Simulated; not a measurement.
The numbers below are computed, except where a source is named.
Ts I, 117 electrons, occupied as [Rn] 5f14 6d9.5 7s2 7p5.5 (fractional occupations, a model configuration). Code: a radial shooting solver on a logarithmic mesh with Libxc functionals. Model: scalar-relativistic Kohn-Sham, r2SCAN, spin-polarised, spherical densities, finite nucleus; open shells are filled with parallel spins first (spin-orbit coupling, left out, can overturn this in heavy ions); meta-GGA in the generalised Kohn-Sham scheme; Fermi nuclear charge, rms radius 6.13 fm (estimated from 0.836 A^(1/3) + 0.57 fm).

Local quantities along the radius. ELF = 1/(1 + alpha^2) is the electron localisation function; alpha = (tau - tau_W)/tau_unif compares the Pauli kinetic energy density with that of the uniform gas (summed over spins); -r V(r) is the screened charge that the Kohn-Sham potential of spin up presents (atomic units); s = |grad rho|/(2 (3 pi^2)^(1/3) rho^(4/3)) is the reduced gradient. tau is taken from the large components.

| r (bohr) | ELF | alpha | -r V(r) | s |
|---|---|---|---|---|
| 0.0005919 | 1.000 | 0.01079 | 116.5 | 1.196 |
| 0.0008086 | 1.000 | 0.01411 | 116.3 | 1.049 |
| 0.001114 | 1.000 | 0.01937 | 116.0 | 0.9315 |
| 0.001521 | 0.999 | 0.02776 | 115.5 | 0.8492 |
| 0.002095 | 0.998 | 0.04293 | 115.0 | 0.7962 |
| 0.002862 | 0.995 | 0.07147 | 114.3 | 0.7742 |
| 0.003941 | 0.982 | 0.1342 | 113.3 | 0.7809 |
| 0.005385 | 0.928 | 0.2780 | 112.0 | 0.8079 |
| 0.007415 | 0.716 | 0.6306 | 110.3 | 0.8164 |
| 0.01013 | 0.403 | 1.217 | 108.1 | 0.6997 |
| 0.01395 | 0.355 | 1.349 | 105.4 | 0.4249 |
| 0.01906 | 0.589 | 0.8354 | 102.0 | 0.2883 |
| 0.02625 | 0.757 | 0.5665 | 97.62 | 0.3556 |
| 0.03586 | 0.644 | 0.7434 | 92.35 | 0.4728 |
| 0.04938 | 0.355 | 1.348 | 85.78 | 0.3825 |
| 0.06746 | 0.526 | 0.9488 | 78.56 | 0.1898 |
| 0.0929 | 0.686 | 0.6770 | 70.02 | 0.3263 |
| 0.1269 | 0.385 | 1.264 | 60.59 | 0.3786 |
| 0.1748 | 0.541 | 0.9218 | 50.87 | 0.1617 |
| 0.2388 | 0.675 | 0.6945 | 41.28 | 0.3831 |
| 0.3288 | 0.297 | 1.537 | 31.84 | 0.4128 |
| 0.4528 | 0.615 | 0.7905 | 23.66 | 0.2199 |
| 0.6186 | 0.543 | 0.9166 | 16.41 | 0.4343 |
| 0.852 | 0.457 | 1.090 | 10.80 | 0.4382 |
| 1.164 | 0.552 | 0.9010 | 6.891 | 0.5160 |
| 1.603 | 0.445 | 1.117 | 4.103 | 0.6440 |
| 2.19 | 0.515 | 0.9708 | 2.456 | 0.6955 |
| 3.016 | 0.632 | 0.7633 | 1.478 | 0.9808 |
| 4.12 | 0.480 | 1.041 | 0.8922 | 1.817 |
| 5.673 | 0.106 | 2.899 | 0.1318 | 4.437 |
| 7.751 | 0.004 | 15.80 | 0.1419 | 14.12 |

On this mesh the ELF has minima near r = 0.012, 0.049, 0.15, 0.33, 0.73, 1.6 bohr, which separate the shells, and maxima near 0.026 (0.76), 0.093 (0.69), 0.21 (0.69), 0.53 (0.64), 1.2 (0.55), 3.0 (0.63).

Run time: the run behind this took 0.31 s of wall time on one thread (processor not recorded).
